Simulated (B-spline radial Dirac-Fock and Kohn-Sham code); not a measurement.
**Cm⁶⁸⁺: scattering cross sections and density moments**

System: the Cm⁶⁸⁺ ion, [Ar] 3d10.

Method: Dirac-Fock densities. Computed with a radial B-spline solver.

* Sum of ⟨r⟩: 2.794 bohr
* Sum of ⟨r²⟩: 0.3874 bohr²
* Sum of ⟨1/r⟩: 679.80 per bohr
* Langevin diamagnetic susceptibility: -0.307 × 10⁻⁶ cm³/mol
* Lamb shielding (α²/3)Σ⟨1/r⟩: 12070 ppm

Coherent scattering is the Thomson cross section weighted by f₀², without anomalous dispersion; incoherent scattering is Klein-Nishina weighted by S. The Lamb formula is the non-relativistic shielding expression. Electron correlation is left out. A dash stands where the photon energy is too low for the impulse approximation behind that column.

| hν (keV) | coherent (b) | incoherent (b) | incoherent per electron (b) |
| --- | --- | --- | --- |
| 5 | 513.0 | – | – |
| 10 | 488.8 | – | – |
| 17.4793 | 431.3 | – | – |
| 20 | 408.7 | – | – |
| 50 | 184.4 | 5.213 | 0.186 |
| 200 | 23.02 | 8.770 | 0.313 |
| 500 | 4.568 | 7.400 | 0.264 |
| 1000 | 1.239 | 5.693 | 0.203 |

Incoherent scattering overtakes coherent scattering between 200 and 500 keV.
